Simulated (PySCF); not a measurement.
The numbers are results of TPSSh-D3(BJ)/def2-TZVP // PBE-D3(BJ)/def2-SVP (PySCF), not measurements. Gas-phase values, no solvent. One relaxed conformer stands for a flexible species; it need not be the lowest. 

Reference species: [Zn(CH3)(N(CH3)2)] (neutral, multiplicity 1).

The mean distance from the central atom to its bonded neighbours is 1.880 Å, the coordination number comes out as 2 and the charge on the central atom (meta-Löwdin) comes out as 1.07 e.

Changed species: [Zn(CH3)(OCH3)] (Y = OCH3; the reference has Y = N(CH3)2).

**Question.** What does the change do to the mean distance from the central atom to its bonded neighbours, coordination number and charge on the central atom (meta-Löwdin)?

**Answer.** the mean distance from the central atom to its bonded neighbours decreases by 0.021 Å, to 1.859 Å; the coordination number stays essentially unchanged; the charge on the central atom (meta-Löwdin) rises by 0.07 e, to 1.14 e.
